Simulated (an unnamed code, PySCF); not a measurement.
Gas-phase reaction 2 R1 → P1, each structure at its B3LYP-D3(BJ)/def2-TZVP stationary point, reached from a drawn start (curvature not checked).
P1, H4O2 (SMILES O.O) (charge 0, multiplicity 1):
```
atom    x (Å)    y (Å)    z (Å)
----  -------  -------  -------
O      0.9264  -0.1129  -0.8231
H      1.1077   0.7611  -1.1862
H      0.5986  -0.6392  -1.5608
H     -0.4580   0.0280   0.5157
O     -1.2258   0.1470   1.0976
H     -0.9489  -0.1840   1.9569
```
R1, H2O (SMILES O) (charge 0, multiplicity 1):
```xyz
3

O      0.000     0.000     0.390
H      0.000     0.765    -0.195
H      0.000    -0.765    -0.195
```

P less R. No zero-point or thermal terms. One arrangement of each flexible species, with no search for the lowest. No counterpoise correction.

Cores are frozen in the correlated methods. CBS: X⁻³ extrapolation of the correlation energy, Hartree–Fock from the larger set.

The values were computed with the unnamed code (Gaussian basis) for Hartree–Fock, density functionals and correlated methods; PySCF for the D3/D4 terms. All values are computed, each at the level named.

PBE/def2-TZVPPD gives -219.7 meV for the reaction energy.

Question: Predict the shift from PBE, with its sign, for: PBE-D3(BJ)/def2-TZVPPD, r2SCAN/def2-TZVPPD, PBE0/def2-TZVPPD, wB97M-V/def2-TZVPPD, B2PLYP/def2-TZVPPD, MP2/CBS(aug-cc-pVTZ, aug-cc-pVQZ), MP2/CBS(aug-cc-pVTZ, aug-cc-pVQZ) + ΔCCSD(T)/aug-cc-pVTZ.

Answer: PBE-D3(BJ)/def2-TZVPPD -18.0; r2SCAN/def2-TZVPPD -4.5; PBE0/def2-TZVPPD 4.5; wB97M-V/def2-TZVPPD 3.5; B2PLYP/def2-TZVPPD 12.0; MP2/CBS(aug-cc-pVTZ, aug-cc-pVQZ) 1.4; MP2/CBS(aug-cc-pVTZ, aug-cc-pVQZ) + ΔCCSD(T)/aug-cc-pVTZ -0.1 meV. 4 of 7 lie above PBE; the widest gap is to PBE-D3(BJ)/def2-TZVPPD.

The unnamed code is an electronic-structure program.
